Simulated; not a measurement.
A set of 12 reactions (ligand exchange), with CCSD(T)/CBS values in kJ/mol:

```csv
reaction,ΔE
`[F][Ge]([F])([F])[Br]` + `CC(=O)O` → `CC(=O)[O][Ge]([F])([F])[F]` + HBr,36.8
`N[SiH](N)[Ga]([F])[Cl]` + `N[SiH3]` → `N[SiH](N)N[SiH3]` + `[F][GaH][Cl]`,-54.7
`C[O][GeH2][OH]` + `NCF` → `[OH][GeH2][NH]CF` + CH₃OH,15.6
`[CH3][Al]([SiH3])[Cl]` + HI → `[CH3][Al]([Cl])[I]` + SiH₄,-154.6
`[F][Ga-]1([Cl])[O]C=CC=[O+]1` + `CCO` → `CC[O][Ga]([F])[Cl]` + `O=C/C=C\O`,114.3
`C#CC([SiH3])[SiH3]` + `CO[Si](O)(O)O` → `CO[Si](O)(O)O[SiH3]` + `C#CC[SiH3]`,-106.2
`[GeH3][I]` + H₂S → `[SH][GeH3]` + HI,41.0
`FC[SiH2]BS` + HBr → `FC[SiH2]Br` + `BS`,-110.5
`[SiH3]OB(O[SiH3])O[SiH3]` + `C[SiH](N)[AlH2]` → `C[SiH]([AlH2])N[SiH3]` + `OB(O[SiH3])O[SiH3]`,28.0
`O[BH][SbH2]` + `[NH2][GaH2]` → `OB[NH][GaH2]` + `[SbH3]`,-95.5
`C[CH](C)[SnH3]` + `CCN` → `CC[NH][SnH3]` + `CCC`,-17.4
`BC(=C)C` + `C=CCN[SiH3]` → `BN([SiH3])CC=C` + `C=CC`,-126.7
```

Isolated molecules relaxed with PBE0-D4/def2-TZVP; ΔE leaves out vibrations. CCSD(T)/CBS adds triple-zeta CCSD(T) − MP2 to the extrapolated MP2 energy (def2 sets, frozen cores). This one scheme is used for every species. DFT in def2-TZVPP. B3LYP here is the variant with VWN-RPA as its local correlation; programs differ in this. Elements past krypton have def2 core potentials. For Br, Ga, Ge, I, Sb, Sn outer-core shells are correlated without core-valence functions, which leaves a few kJ/mol of doubt a bond. Scalar relativity is left out up to krypton. One conformer a species, not always the lowest. Close contacts that the SMILES don't draw, and that count in the energies: Ge···O 2.15 Å in `CC(=O)[O][Ge]([F])([F])[F]`; H···Al 2.00 Å in `C[SiH]([AlH2])N[SiH3]`; Ga···O 2.21 Å in `OB[NH][GaH2]`.

Question: Give the mean, mean absolute and largest difference (level minus CCSD(T)/CBS, kJ/mol) for: PBE-D4, r2SCAN-D4, B3LYP-D4, ωB97X-V, B2PLYP, r2SCAN, HF/def2-TZVPP, SCS-MP2/def2-TZVPP, CCSD/def2-TZVPP, CCSD(T)/def2-TZVPP, HF/def2-QZVPP, MP2/def2-QZVPP, SCS-MP2/def2-QZVPP, CCSD/CBS(def2). (An estimate is asked.)

Answer: Computed: 
| level | mean | mean absolute | largest |
| --- | --- | --- | --- |
| PBE-D4 | 4.5 | 10.5 | 21.3 |
| r2SCAN-D4 | 0.2 | 3.3 | -6.2 |
| B3LYP-D4 | 1.8 | 4.1 | 9.5 |
| ωB97X-V | 0.2 | 2.6 | -6.7 |
| B2PLYP | 0.2 | 4.0 | 8.0 |
| r2SCAN | 0.4 | 3.4 | -5.6 |
| HF/def2-TZVPP | 0.2 | 18.2 | 32.4 |
| SCS-MP2/def2-TZVPP | -2.4 | 4.3 | -9.8 |
| CCSD/def2-TZVPP | -0.6 | 4.5 | -10.6 |
| CCSD(T)/def2-TZVPP | -1.0 | 3.9 | -9.3 |
| HF/def2-QZVPP | 0.0 | 18.5 | -32.1 |
| MP2/def2-QZVPP | -2.4 | 3.5 | -13.8 |
| SCS-MP2/def2-QZVPP | -2.1 | 4.3 | -9.9 |
| CCSD/CBS(def2) | 0.4 | 2.4 | -4.7 |

The largest T1 diagnostic in the set is 0.018, for `O=C/C=C\O` (customary mark 0.02).

CCSD(T)/CBS is a level of theory with its own doubt, and the functionals carry their triple-zeta basis error, so these figures describe this set and don't rank the functionals.

Wall-clock times of runs on species here (2 to 16 atoms): PBE-D4/def2-TZVPP single point (46 runs), 0.2 to 15 s each on 2 to 4 threads, plus one NVIDIA H100 GPU for 8 of the runs; B3LYP-D4/def2-TZVPP single point (46 runs), 0.25 to 12 s each on 2 to 4 threads, plus one NVIDIA H100 GPU for 8 of the runs; wB97X-V/def2-TZVPP single point (46 runs), 0.45 to 14 s each on 2 to 4 threads, plus one NVIDIA H100 GPU for 8 of the runs; CCSD(T)/def2-QZVPP single point (9 runs), 2.6 to 87 s each on 2 to 4 threads; CCSD(T)/def2-TZVPP single point (46 runs), 0.3 s to 17 min each on 2 to 4 threads, plus one NVIDIA H100 GPU for 8 of the runs; PBE0-D4/def2-TZVP vibrational analysis (39 runs), 2.9 s to 4.3 min each on 2 to 4 threads, plus one NVIDIA H100 GPU for 5 of the runs. They ran on various AMD EPYC, Arm Neoverse and Intel Xeon processors (where recorded). Some hosts and some GPUs were shared, and the program was a development build.
